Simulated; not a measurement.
The mean radii <r> (bohr) of the occupied orbitals of an atom or ion are listed with their occupations. All-electron calculation, Dirac Kohn-Sham, PBE, spin-unpolarised, spherical densities, point nucleus. Program: a radial shooting solver on a logarithmic mesh with Libxc functionals.

orbital  occ.       <r>
1s1/2       2  0.009004
2s1/2       2   0.03703
2p1/2       2   0.02852
2p3/2       4   0.04282
3s1/2       2   0.09917
3p1/2       2   0.09170
3p3/2       4    0.1172
3d3/2       4   0.09967
3d5/2       6    0.1064
4s1/2       2    0.2132
4p1/2       2    0.2092
4p3/2       4    0.2553
4d3/2       4    0.2463
4d5/2       6    0.2580
4f5/2       6    0.2369
4f7/2       8    0.2424
5s1/2       2    0.4197
5p1/2       2    0.4264
5p3/2       4    0.5148
5d3/2       4    0.5399
5d5/2       6    0.5648
6s1/2       2    0.8385
6p1/2       2    0.8888
5f5/2       6    0.6350
5f7/2       8    0.6498
6p3/2       4     1.108
6d3/2       4     1.356
6d5/2       6     1.448
7s1/2       1     1.938
7p1/2       2     2.304
7p3/2       3     3.274

Name the element and its charge. Open shells, if any, fill j = l - 1/2 first.

Answer. Z = 116, livermorium, charge 0: Lv in [Rn] 5f14 6d10 7s1 7p5. The 1s radius gives Z: for a bare nucleus <r> = (2 gamma + 1)/(2Z) with gamma = sqrt(1 - (Z/c)^2), 0.0089 bohr for Z = 116, and screening makes it slightly larger (0.009004 here). The occupations add up to 116, and the charge is Z minus that.

Time and hardware: the run behind this took 0.33 s (wall time) on one thread (processor not recorded).
